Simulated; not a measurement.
Gas-phase electronic energies from the program, PBE0-D4/def2-TZVP geometries. CBS: MP2 limit from def2 TZ/QZ plus the TZ coupled-cluster correction, frozen cores. This one scheme is used for every species, atoms too. For atomizations the MP2-based limit and the directly extrapolated one differ by several kJ/mol either way, and by 10 to 25 for some Ge, Se and Sn compounds, so smaller differences from it don't rank the levels. Functionals use def2-TZVPP. No spin–orbit coupling; open shells (•) take unrestricted orbitals. Spin–orbit coupling would lower the free atoms: a little for C, Cl, Si.

`CC([SiH3])Cl` → 2 C• + Cl• + 7 H• + Si•  (atomization)

`CC([SiH3])Cl`:

Cartesian coordinates in Å:
```
C 1.166 0.159 -0.807
C 0.298 -0.556 0.207
Si -1.268 0.385 0.689
Cl -0.235 -2.150 -0.443
H 2.037 -0.445 -1.075
H 0.609 0.377 -1.720
H 1.521 1.105 -0.388
H 0.877 -0.795 1.102
H -2.084 0.613 -0.529
H -0.880 1.699 1.275
H -2.040 -0.392 1.689
```

```json
{"level": "r2SCANh", "ΔE (kJ/mol)": "3748.1"}
{"level": "MP2/def2-QZVPP", "ΔE (kJ/mol)": "3749.5"}
```

Question: What does CCSD(T)/CBS give? (An estimate is asked.)

Answer: Computed: +3765.4 kJ/mol. The listed levels differ from it by -17.3, -15.9 kJ/mol.

Largest T1 diagnostic among the species: 0.012.

From BLYP to BHLYP (50 % exact exchange), in def2-TZVPP and without D4, ΔE moves by −12.3 kJ/mol: exact exchange takes away binding that semilocal exchange gives to molecules. At CCSD(T), def2-SVP lies −194.6 kJ/mol from the extrapolated value and def2-TZVPP −88.8 kJ/mol: correlation converges slowly with the basis, and small sets miss more of it in the bonded molecule than in its fragments. Leaving LDA and LC-ωPBE aside and taking each functional with its dispersion term where it has one, the values, not all of them listed here, spread over 101.4 kJ/mol, from BHLYP-D4 to PBE-D4. LDA lies +460.8 kJ/mol from PBE without D4, its usual overbinding.

Wall-clock times of runs on species here (11 atoms): LC-wPBE/def2-TZVPP single point, 2.5 s; CCSD(T)/def2-SVP single point, 2.9 s; PBE0-D4/def2-TZVPP single point, 2.9 s; MP2/def2-QZVPP single point, 20 s; PBE0-D4/def2-TZVP relaxation, 20 s; PBE0-D4/def2-TZVP vibrational analysis, 2.2 min. They ran on 4 threads of Arm Neoverse V1. The hosts were shared, so the times are rough. The program was a development build.
